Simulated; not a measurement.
Species: Mg. Configuration: [Ne] 3s2.

Calculated with a radial shooting solver on a logarithmic mesh with Libxc functionals: non-relativistic Kohn-Sham, revTPSS, spin-unpolarised, spherical densities, point nucleus; meta-GGA in the generalised Kohn-Sham scheme.

Energy parts (eV):
total: -5442.489
kinetic: 5432.151
electron-nucleus: -13033.991
Hartree: 2604.532
exchange-correlation: -445.181

Orbitals (lengths in bohr, moments of r in powers of bohr; <r^-3> diverges for s and p1/2; r(max) is where P^2 peaks; r(90%) holds 90 % of the orbital's charge):
[
 {"orbital": "1s", "occ.": "2", "eigenvalue (eV)": "-1264.330", "r(max)": "0.08539", "r(90%)": "0.233", "<r^-3>": "-"},
 {"orbital": "2s", "occ.": "2", "eigenvalue (eV)": "-81.1148", "r(max)": "0.5459", "r(90%)": "1.11", "<r^-3>": "-"},
 {"orbital": "2p", "occ.": "6", "eigenvalue (eV)": "-47.0259", "r(max)": "0.4790", "r(90%)": "1.17", "<r^-3>": "25.18"},
 {"orbital": "3s", "occ.": "2", "eigenvalue (eV)": "-4.8158", "r(max)": "2.580", "r(90%)": "4.87", "<r^-3>": "-"}
]

The highest occupied level is 3s at -4.816 eV. The density falls to 0.001 e/bohr^3 at r = 4.55 bohr. The electron density at the nucleus is 1096 e/bohr^3.

Cost: the calculation behind this took 0.1 s of wall time on one thread (processor not recorded).
